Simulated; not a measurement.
Reactions of `N[SiH](O)[SiH2]F`.

Computed with an electronic-structure code on PBE0-D4/def2-TZVP structures; ΔE is electronic, products minus reactants. CCSD(T)/CBS adds triple-zeta CCSD(T) − MP2 to the extrapolated MP2 energy (def2 sets, frozen cores). This one scheme is used for every species. Double bonds are as drawn, so ΔE can hold a change between cis and trans. Functionals use def2-TZVPP. Elements past krypton have def2 core potentials. For Ga, In outer-core shells are correlated without core-valence functions, which leaves a few kJ/mol of doubt a bond. Scalar relativity is left out up to krypton. One conformer a species, not always the lowest.

```csv
reaction,PBE-D4 (kJ/mol),ωB97X-V (kJ/mol),CCSD/CBS(def2) (kJ/mol),PBE0-D4 (kJ/mol)
`N[SiH](O)[SiH2]F` + CH₄ → `C[SiH2][SiH](N)O` + H–F,120,130,128,119
`N[SiH](O)[SiH2]F` + `C#[C][InH2]` → `O[SiH2][SiH2]F` + `C#[C][InH][NH2]`,49,48,41,52
`N[SiH](O)[SiH2]F` + `N[SiH](F)OCF` → `N[Si@H](F)O[Si@@H](N)O` + `FC[SiH2]F`,-161,-180,-196,-172
`N[SiH](O)[SiH2]F` + `[F][GaH2]` → `N[SiH2][SiH2]F` + `[OH][GaH][F]`,42,44,42,44
`N[SiH](O)[SiH2]F` + `C=N/C(O)=C/F` → `C=N[SiH](N)O` + `O/C(=C\F)[SiH2]F`,-79,-106,-119,-91
`N[SiH](O)[SiH2]F` + `N[Si](O)(O)F` → `F[SiH2]F` + `N[SiH](O)[Si](N)(O)O`,6,8,9,9
```

Task: Give the CCSD(T)/CBS values in the same order. (Best estimate.)

Result: The calculation gave: 125, 40, -193, 41, -115, 7 kJ/mol.

Largest T1 diagnostic: 0.016, for `C#[C][InH][NH2]`.

Wall times of runs on species here (2 to 15 atoms): PBE-D4/def2-TZVPP single point (19 runs), 0.2 to 13 s each on 2 to 4 threads, plus one NVIDIA H100 GPU for 2 of the runs; PBE0-D4/def2-TZVP vibrational analysis (10 runs), 1.2 s to 2.7 min each on 2 to 4 threads. They ran on various AMD EPYC, Arm Neoverse and Intel Xeon processors (where recorded). Some hosts and some GPUs were shared, so the times are rough. The program was a development build.
